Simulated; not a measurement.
Reactions of CH6N2Si (`N=C(N)[SiH3]`).

Calculated with an electronic-structure code (gas phase, PBE0-D4/def2-TZVP geometries, no zero-point term in ΔE). CBS: MP2 limit from def2 TZ/QZ plus the TZ coupled-cluster correction, frozen cores. This one scheme is used for every species. DFT in def2-TZVPP. For Se outer-core shells are correlated without core-valence functions, which leaves a few kJ/mol of doubt a bond. Scalar relativity is left out up to krypton. One conformer a species, not always the lowest.

```tsv
reaction	PBE-D4 (kcal/mol)	CCSD(T)/CBS(def2) (kcal/mol)
`N=C(N)[SiH3]` + `C[O][Al]([CH3])[F]` → `C[SiH2]C(=N)N` + `[CH3][Al]([OH])[F]`	-25.3	-26.4
`N=C(N)[SiH3]` + `C[CH2][Al]([OH])[F]` → `C[CH2][Al]([F])[SiH3]` + `N=C(N)O`	27.7	34.1
`N=C(N)[SiH3]` + H₂Se → `N=C([SiH3])[SeH]` + NH₃	2.5	1.0
`N=C(N)[SiH3]` + `C[SiH2][SiH](O)Cl` → `N=C(N)[SiH2]Cl` + `C[SiH2][SiH2]O`	2.3	2.6
`N=C(N)[SiH3]` + `O[SiH3]` → `N=C([SiH3])O[SiH3]` + NH₃	-0.7	-1.6
`N=C(N)[SiH3]` + CH₃SH → `CSC(=N)N` + SiH₄	-1.4	0.3
```

Largest T1 diagnostic: 0.014, for `N=C([SiH3])O[SiH3]`.

Wall times of runs on species here: CCSD(T)/def2-TZVPP single point (18 runs), 1 s to 4.3 min each. They ran on 2 to 4 threads of various AMD EPYC, Arm Neoverse and Intel Xeon processors (where recorded). Some shared hosts; development build.
